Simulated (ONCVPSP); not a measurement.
Building the ONCV potential for Es (PBE, scalar-relativistic).

ONCVPSP 4.0.1 input, shortened (lines: element, Z, core and valence counts, functional; n l f; lmax; l rc ep ncon nbas qcut; lloc lpopt rc5 dvloc0; l nproj debl; icmod fcfact rcfact), PBE, scalar-relativistic:

```
  Es 99.00   13    5        4      upf
    1    0    2.00
    2    0    2.00
    2    1    6.00
    3    0    2.00
    3    1    6.00
    3    2   10.00
    4    0    2.00
    4    1    6.00
    4    2   10.00
    4    3   14.00
    5    0    2.00
    5    1    6.00
    5    2   10.00
    5    3   10.00
    6    0    2.00
    6    1    6.00
    6    2    1.00
    7    0    2.00
    3
    0    2.10    0.00    4    7    6.30
    1    1.50    0.00    4    7    5.80
    2    4.00    0.00    3    8    3.40
    3    1.60    0.00    4    9   10.80
    4    5    1.10    0.00
    0    3    2.50
    1    2    2.90
    2    3    3.20
    3    2    1.20
    0    0.00    0.00
```

- Cutoffs needed: 47 Ha and 56 Ha (the cutoffs (Ha) at which the residual kinetic energy of the hardest occupied pseudo-wave falls to 1 and 0.1 mHa per electron)
- Ghost test: ghosts flagged at negative energy: s at -154.3 eV; GHOST(+) flagged for d at 12.0 eV, p at 20.4 eV, d at 176.6 eV; a true bound ghost makes a file unfit for plane-wave use
- Largest excitation error: -163 meV (all-electron minus pseudo) for 5f11 6s2 6p6 6d0 7s2, out of 4 test configurations

The ONCVPSP run behind this needed 7 s of wall time on one thread (processor not recorded).
